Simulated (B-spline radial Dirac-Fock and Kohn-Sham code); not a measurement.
**Electron momentum distribution of Th⁴⁰⁺: Compton profiles**

System: the Th⁴⁰⁺ ion, [Kr] 4d10 4f4.

Input file task.json (cfg lists n, l and occupation; rrms is the nuclear radius in fm):

```json
{"items": [{
  "Z": 90,
  "q": 40,
  "cfg": [[1, 0, 2], [2, 0, 2], [2, 1, 6], [3, 0, 2], [3, 1, 6], [3, 2, 10], [4, 0, 2], [4, 1, 6], [4, 2, 10], [4, 3, 4]],
  "A": 232,
  "rrms": 5.7848,
  "do": ["scatter"],
  "s": [0.0, 0.07, 0.08, 0.1, 0.12, 0.15, 0.18, 0.21, 0.26, 0.31, 0.37, 0.45, 0.54, 0.65, 0.78, 0.94, 1.13, 1.36, 1.64, 1.97, 2.37, 2.86, 3.44],
  "pz": [0, 0.1, 0.13, 0.18, 0.24, 0.32, 0.43, 0.58, 0.77, 1.0, 1.4, 1.9, 2.5, 3.3, 4.4, 5.9, 8.0, 11.0, 14.0, 19.0, 26.0],
  "hv_scatter": [1000, 2000, 10000, 17479.3, 20000, 50000, 500000, 1000000]
}]}
```

Command: `python xray_run.py task.json out`

The computed values come from a radial B-spline solver: the impulse approximation on relativistic Hartree-Fock (Dirac-Fock) wave functions, averaged over the configuration. pz is in atomic units of momentum; subshell profiles are per electron, for a selection of subshells; open shells are spread over both j values by their weights.

```tsv
pz	J total	J 3d5/2	J 4d3/2	J 4d5/2	J 4f7/2
3.3	1.942	0.0256	0.0542	0.0553	0.0423
4.4	1.782	0.0256	0.0517	0.0525	0.0420
5.9	1.511	0.0254	0.0440	0.0441	0.0403
8	1.127	0.0248	0.0275	0.0267	0.0343
11	0.7380	0.0226	0.00926	0.00855	0.0213
14	0.5194	0.0188	0.00337	0.00329	0.0109
19	0.3139	0.0116	0.00267	0.00278	0.00296
26	0.1653	0.00466	0.00172	0.00165	0.000466
```

**Question.** What is the peak value J(0), and which subshell contributes most to it?

**Answer.** J(0) = 2.143. The 4d5/2 subshell gives the largest part, 16 %.

Mean momentum ⟨p⟩ by subshell (a.u.): 1s1/2 107, 2s1/2 38.0, 2p1/2 49.4, 2p3/2 40.3, 3s1/2 19.0, 3p1/2 22.6, 3p3/2 19.9, 3d3/2 23.9, 3d5/2 23.1, 4s1/2 10.8, 4p1/2 12.2, 4p3/2 11.2, 4d3/2 12.6, 4d5/2 12.3, 4f5/2 13.7, 4f7/2 13.6.
